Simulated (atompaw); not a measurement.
**Before and after: PAW (atompaw) potential for Ac**

```
Element                 : Ac
Generator               : atompaw 4.2.0.5
Type                    : PAW
Functional              : PBE
Relativity              : scalar-relativistic
Frozen core             : [Xe] 4f14 5d10
Valence charge          : 11
Reference configuration : 5f0 6s2 6p6 6d1 7s1 7p1
Partial waves           : 6s (bound): rc 2.95 bohr; 7s (bound): rc 3.00 bohr; 6p (bound): rc 2.75 bohr; 7p (bound): rc 3.00 bohr; 6d (bound): rc 3.00 bohr; 6d channel at 1.5 Ry: rc 3.00 bohr; 5f (bound, empty): rc 2.35 bohr; 5f channel at 2.75 Ry: rc 2.35 bohr
Local potential         : vpsmatchnc scheme with l = 4 at -0.5 Ry, radius 2.35 bohr
Core correction         : smooth core density matched at 1.90 bohr
Augmentation charge     : besselshape compensation charge, radius 3.00 bohr; PAW radius 3.00 bohr; waves and projectors: custom polynom vanderbiltortho
```

All-electron outer shells of the reference configuration (PBE, scalar-relativistic, ld1.x):

| shell | level (eV) | outermost node (bohr) | outermost maximum (bohr) |
| --- | --- | --- | --- |
| 5p | -176.46 | 0.43 | 0.75 |
| 5d | -81.45 | 0.45 | 0.86 |
| 6s | -41.90 | 0.84 | 1.45 |
| 6p | -21.40 | 0.95 | 1.75 |
| 7s | -4.69 | 1.90 | 3.71 |
| 6d | -3.19 | 1.17 | 2.58 |
| 7p | -1.77 | 2.38 | 5.14 |
| 5f | -1.17 | 0.47 | 1.27 |

Change: wave 7s (bound): rc 3.00 bohr becomes 7s (bound): rc 1.54 bohr.

Cutoffs: the cutoffs (Ry, on a coarse ladder) from which the occupation-weighted sum of valence levels, in a spherical-Bessel basis at the reference potential, stays within 10 and 1 mRy of its value at 400 Ry; they do not see the model core or the augmentation charge, which bear on the density cutoff.

Q: What does the change do?

A: The potential gets harder (10 Ry and 15 Ry → 18 Ry and 25 Ry); both files keep a bound ghost (p, s).

| quantity | base | changed |
| --- | --- | --- |
| cutoff, loose | 10 Ry | 18 Ry |
| cutoff, tight | 15 Ry | 25 Ry |
| loose cutoff by channel (10 mRy a level) | s 6 Ry, p 8 Ry, d 6 Ry | s 18 Ry, p 8 Ry, d 6 Ry |
| bound ghosts | s, p | s, p |
| s: phases at 3.01 bohr within 0.05 rad from the reference energy up to (Ry; the scan ends near 5) | 4.1 | to the end of the scan |
| p: phases at 3.01 bohr within 0.05 rad from the reference energy up to (Ry; the scan ends near 5) | 1.2 | 1.2 |
| d: phases at 3.01 bohr within 0.05 rad from the reference energy up to (Ry; the scan ends near 5) | 3.3 | 3.3 |
| f: phases at 3.01 bohr within 0.05 rad from the reference energy up to (Ry; the scan ends near 5) | to the end of the scan | to the end of the scan |
| lowest overlap eigenvalue by channel | s 0.60, p 0.84, d 0.95, f 0.91 | s 0.27, p 0.84, d 0.95, f 0.91 |

Base: The cutoffs count occupied waves only; the empty 5f level needs 18 Ry at the loose tolerance. A true bound ghost makes a file unfit for plane-wave use even where its test errors are small: the radial tests pick states by their node count and pass the ghost by. The cutoffs see the waves, projectors and local potential, not the compensation charge or the core.

Time and hardware: of two timed runs behind this, the shorter took 13 s of wall time and the longer 14 s, on one thread (processor not recorded).
